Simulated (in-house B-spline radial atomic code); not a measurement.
## The dubnium ion Db⁵⁺: [Xe] 4f13 5d10 5f14 6s2 6p6 8g1 (an excited or competing configuration)

All numbers are computed (Dirac-Hartree-Fock, average of configuration; Fermi nucleus of rms radius 5.95995 fm) with a radial B-spline atomic code at the basis-set limit, not measured.

Effective charges: Z_r = [3n² - l(l+1)]/(2<r>) from the radius, Z_e = n√(-2ε) from the energy, and Slater's rules. Values are occupation-weighted means over j. An effective charge above Z reflects the relativistic contraction of the inner shells.

```tsv
shell	electrons	ε (eV)	<r> (bohr)	Z_r	Z_e	Slater
1s	2	-162140	0.01106	135.62	109.17	104.70
2s	2	-32251	0.04546	131.98	97.37	100.85
2p	6	-26192	0.04407	113.44	87.75	100.85
3s	2	-8654.1	0.1194	113.08	75.66	93.75
3p	6	-6974.5	0.1256	99.55	67.92	93.75
3d	10	-5454.3	0.1174	89.46	60.07	83.85
4s	2	-2495.3	0.2564	93.62	54.17	77.25
4p	6	-1932	0.2787	82.52	47.67	77.25
4d	10	-1363.1	0.2908	72.21	40.04	65.85
4f	13	-863.97	0.2803	64.22	31.87	54.80
5s	2	-676.52	0.5163	72.63	35.26	48.20
5p	6	-487.25	0.5815	62.77	29.92	48.20
5d	10	-285.3	0.6702	51.48	22.90	34.85
6s	2	-168.57	1.096	49.27	21.12	16.35
6p	6	-115.11	1.313	40.38	17.45	16.35
5f	14	-108.33	0.8448	37.29	14.11	23.45
8g	1	-7.7715	14	6.14	6.05	-
```

The least bound orbital is 8g7/2 at -7.768 eV, and it is also the most diffuse (<r> = 14.01 bohr). The part-filled 4f shell lies below the filled 5f shell in orbital energy.

Spin-orbit splittings of the orbital energies (j = l + 1/2 above j = l - 1/2 when positive): 2p 7577 eV, 3p 1820 eV, 3d 332.8 eV, 4p 513.2 eV, 4d 88.87 eV, 4f 25.18 eV, 5p 139.1 eV, 5d 21.07 eV, 6p 27.99 eV, 5f 3.839 eV, 8g -0.006265 eV.

For the 1s electron the small component carries 17.5 % of the norm, the zero-frequency Breit interaction raises the level by 822.9 eV, self-energy by 616.3 eV, and vacuum polarisation lowers it by 191 eV.

Timing: the calculation behind this needed 2 s on one thread (processor not recorded).
